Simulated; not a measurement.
Species: Rg28+. Configuration: [Xe] 4f14 5d(3/2: 3, 5/2: 6) 5f(5/2: 4, 7/2: 0) 6s2 (not the ground configuration).

All-electron calculation, Dirac Kohn-Sham, BLYP, spin-unpolarised, spherical densities, finite nucleus; Fermi nuclear charge, rms radius 6.05 fm (estimated from 0.836 A^(1/3) + 0.57 fm). Program: a radial shooting solver on a logarithmic mesh with Libxc functionals.

Energy parts (hartree):
part                        energy
total                  -45876.8149
kinetic                 64944.5408
electron-nucleus      -124147.9762
Hartree                 13985.5058
exchange-correlation     -658.8853

Orbitals (lengths in bohr, moments of r in powers of bohr):
| orbital | occ. | eigenvalue (hartree) | <r^2> | <1/r> | small-component weight |
|---|---|---|---|---|---|
| 1s1/2 | 2 | -6890.656 | 0.0001456 | 181.6 | 2.01e-01 |
| 2s1/2 | 2 | -1416.239 | 0.002070 | 48.51 | 4.95e-02 |
| 2p1/2 | 2 | -1380.991 | 0.001336 | 49.16 | 5.02e-02 |
| 2p3/2 | 4 | -1002.439 | 0.002484 | 28.44 | 3.81e-02 |
| 3s1/2 | 2 | -399.0092 | 0.01366 | 17.04 | 1.74e-02 |
| 3p1/2 | 2 | -381.5677 | 0.01192 | 17.10 | 1.75e-02 |
| 3p3/2 | 4 | -290.1917 | 0.01787 | 11.58 | 1.39e-02 |
| 3d3/2 | 4 | -262.5933 | 0.01309 | 11.48 | 1.38e-02 |
| 3d5/2 | 6 | -246.7882 | 0.01460 | 10.65 | 1.31e-02 |
| 4s1/2 | 2 | -132.8670 | 0.06121 | 7.272 | 6.80e-03 |
| 4p1/2 | 2 | -124.3235 | 0.05932 | 7.205 | 6.73e-03 |
| 4p3/2 | 4 | -98.20796 | 0.08309 | 5.329 | 5.36e-03 |
| 4d3/2 | 4 | -84.84409 | 0.07876 | 5.165 | 5.13e-03 |
| 4d5/2 | 6 | -80.56171 | 0.08547 | 4.867 | 4.84e-03 |
| 4f5/2 | 6 | -63.08474 | 0.07285 | 4.659 | 4.50e-03 |
| 4f7/2 | 8 | -61.81875 | 0.07575 | 4.548 | 4.38e-03 |
| 5s1/2 | 2 | -53.39409 | 0.2290 | 3.431 | 2.67e-03 |
| 5p1/2 | 2 | -49.52649 | 0.2357 | 3.343 | 2.58e-03 |
| 5p3/2 | 4 | -41.56364 | 0.3160 | 2.644 | 2.08e-03 |
| 5d3/2 | 3 | -35.75821 | 0.3413 | 2.483 | 1.89e-03 |
| 5d5/2 | 6 | -34.51821 | 0.3650 | 2.372 | 1.80e-03 |
| 5f5/2 | 4 | -27.41985 | 0.4143 | 2.135 | 1.50e-03 |
| 6s1/2 | 2 | -27.40929 | 0.7208 | 1.825 | 1.17e-03 |
| 5f7/2 | 0 | -27.09883 | 0.4257 | 2.099 | 1.47e-03 |

The highest occupied level is 6s1/2 at -745.84 eV. The electron density at the nucleus is 3.201e+07 e/bohr^3. The density falls to 0.001 e/bohr^3 at r = 1.62 bohr. Summed over all electrons, <r^2> = 11.23 bohr^2, which gives a Langevin (diamagnetic) susceptibility term of -8.89 x 10^-6 cm^3/mol.

Run time: the run behind this took 0.23 s (wall time) on one thread (processor not recorded).
